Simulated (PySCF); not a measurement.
NICS in rings of unrelated molecules.

NICS = −σ at a ghost point: NICS(0) at the centroid of the ring atoms, NICS(1) 1 Å to either side along the normal of their mean plane, zz for the tensor component along that normal. Level: GIAO PBE0/pcSseg-1 (PySCF, non-relativistic, gas phase) on the GFN2-xTB geometries, one conformer each. Atom numbers follow the mapped SMILES.

Task: Order these rings by mean NICS(1)zz, lowest (most negative) first (ppm).
A. ring C2–C3–C4–C7–C8–O9 in `[O:1]=[c:2]1[cH:3][c:4]([S:5][SiH3:6])[cH:7][cH:8][o:9]1`
B. ring C2–C3–C4–C5–C7 in `[SiH3:1][C@@H:2]1[CH2:3][CH2:4][C@H:5]([Cl:6])[CH2:7]1`
C. ring C3–C4–C8 in `[OH:1][CH2:2][C:3]1=[C:4]([O:5][SiH2:6][OH:7])[C@H:8]1[F:9]`
D. ring C2–C3–P4–C5–O7 in `[F:1][c:2]1[cH:3][p:4][c:5]([SiH3:6])[o:7]1`
E. ring C2–C3–C4–C5–C10–C11 in `[Cl:1][c:2]1[cH:3][cH:4][c:5]2[cH:6][cH:7][cH:8][cH:9][c:10]2[cH:11]1`
F. ring C3–Si4–O5–Si6–O7–C8 in `[CH2:1]=[CH:2][C@@H:3]1[SiH2:4][O:5][SiH2:6][O:7][C:8]1=[O:9]`
G. ring C2–C3–C4–N7–C8 in `[CH3:1][c:2]1[cH:3][c:4]([CH2:5][F:6])[nH:7][c:8]1[F:9]`

Result: E (-27.9), G (-24.7), D (-23.0), C (-12.9), A (-5.3), B (-3.0), F (1.2).

```csv
SMILES,ring,NICS(0),NICS(1),NICS(1)zz,HOMA,rms pucker (Å),ring atoms with four or more neighbours
Clc1ccc2ccccc2c1,6-membered carbocycle; formal bonds all aromatic,-9.4,-11.6,-27.9,0.86,0.00,0
Cc1cc(CF)[nH]c1F,5-membered ring with N; formal bonds all aromatic,-14.5,-10.0,-24.7,0.88,0.00,0
Fc1cpc([SiH3])o1,5-membered ring with O and P; formal bonds all aromatic,-11.2,-10.1,-23.0,0.44,0.00,0
OCC1=C(O[SiH2]O)[C@H]1F,"3-membered carbocycle; formal bonds 1 double, 2 single",-31.0,-8.1,-12.9,–,0.00,1
O=c1cc(S[SiH3])cco1,6-membered ring with O; bonds drawn aromatic by RDKit's count,-0.9,-3.8,-5.3,0.18,0.00,0
[SiH3][C@@H]1CC[C@H](Cl)C1,5-membered carbocycle; formal bonds all single,-5.1,-4.1,-3.0,–,0.19,5
C=C[C@@H]1[SiH2]O[SiH2]OC1=O,6-membered ring with 2 O and 2 Si; formal bonds all single,-3.0,-1.5,1.2,–,0.24,3
```

NICS(0) gives another order. The isotropic NICS(1) gives another order. Over the 4 rings with a HOMA value its correlation coefficient with NICS(1)zz is -0.87. HOMA uses Krygowski's 1993 parameters; it is left out where a ring has a four-coordinate atom, a triple bond, no multiple bond or a kind of bond without parameters. NICS(1) and NICS(1)zz are means over the two faces.

Timing: 7 timed runs behind this (PBE0/pcSseg-1 NMR shielding; inputs of 11 to 18 atoms) took 16 s to 2 min of wall time each (median 49 s), on one thread of AMD EPYC 9R45 or Arm Neoverse V1 (where recorded). Some machines were shared with other jobs.
